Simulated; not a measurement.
The input:
Input:
```yaml
crystal:
  periodic: [false, false, false]
  atoms:
    - {symbol: O, position_ang: [2.11266698, -0.03819987, -0.03852455]}
    - {symbol: C, position_ang: [1.08986429, -0.50654037, 0.29602905]}
    - {symbol: C, position_ang: [-0.34111089, -0.01722593, 0.02420795]}
    - {symbol: F, position_ang: [-0.38109944, 1.16630353, -0.60493613]}
    - {symbol: F, position_ang: [-1.01273776, 0.11577451, 1.16522583]}
    - {symbol: F, position_ang: [-0.98325794, -0.89894506, -0.73953699]}
basis:
  gaussian:
    orbitals: cc-pVDZ
hamiltonian:
  xc: hf
magnetization: {spin_polarized: true, initial_magnetization: 1}
```

**Question.** What is the computed <S^2> (unnamed code with HF/cc-pVDZ)?

**Answer.** 0.769

**Question.** Predict the number of basis functions from HF/cc-pVDZ.

**Answer.** 84

**Question.** What total energy does HF/cc-pVDZ give?

**Answer.** -897.768012 Ry
